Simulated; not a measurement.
`C#[C][Ga]([NH2])[SiH3]`, 11 atoms. The species carries charge 0 and has multiplicity 1. Correlated methods include outer-core shells of Ga, which these sets cover unevenly. Scalar relativity is left out up to krypton. Hardware: A = 2 threads of an AMD EPYC 7R13 on a shared host and a share of an NVIDIA H100 80 GB; B = 2 threads of an AMD EPYC 7R13 on a shared host. Correlated methods freeze the cores. Open-shell runs search over several starts.

**Question.** Give the basis size and wall time and peak host memory of each of these runs. UHF-MP2/def2-QZVPP energy of the cation [A]; RKS ωB97M-V/def2-SVP energy [B]; UKS ωB97M-V/def2-TZVPP energy of the cation [B]; RKS PBE0-D4/def2-TZVP frequencies [A]; RKS ωB97M-V/def2-QZVPP energy [A]; UKS r2SCAN-D4/def2-TZVPP energy of the cation [B]; UKS PBE0-D4/def2-TZVPP energy of the cation [B]; UKS B2PLYP (frozen core)/def2-TZVPP energy of the cation [B]; RKS B97M-V/def2-TZVPP energy [B]; RHF-MP2/def2-QZVPP energy [A]; RHF-CCSD(T)/def2-TZVPP energy [A]; RKS r2SCANh-D4/def2-TZVPP energy [B]. (An estimate is asked.)

**Answer.** The calculation gave: Other jobs shared the machine, so times are rough.

| level | job | functions | wall time | peak host memory (GiB) |
| --- | --- | --- | --- | --- |
| RHF-CCSD(T)/def2-TZVPP | energy [A] | 267 | 3.7 s | 0.86 |
| RHF-MP2/def2-QZVPP | energy [A] | 510 | 4.7 s | 1.1 |
| RKS ωB97M-V/def2-SVP | energy [B] | 122 | 7 s | 0.68 |
| RKS r2SCANh-D4/def2-TZVPP | energy [B] | 267 | 7.5 s | 0.85 |
| RKS ωB97M-V/def2-QZVPP | energy [A] | 510 | 9.5 s | 1.2 |
| RKS B97M-V/def2-TZVPP | energy [B] | 267 | 13 s | 0.68 |
| UHF-MP2/def2-QZVPP | energy of the cation [A] | 510 | 15 s | 1.2 |
| RKS PBE0-D4/def2-TZVP | frequencies [A] | 214 | 51 s | 0.92 |
| UKS r2SCAN-D4/def2-TZVPP | energy of the cation [B] | 267 | 56 s | 1 |
| UKS PBE0-D4/def2-TZVPP | energy of the cation [B] | 267 | 60 s | 1.6 |
| UKS B2PLYP (frozen core)/def2-TZVPP | energy of the cation [B] | 267 | 120 s | 1.4 |
| UKS ωB97M-V/def2-TZVPP | energy of the cation [B] | 267 | 2.1 min | 2 |
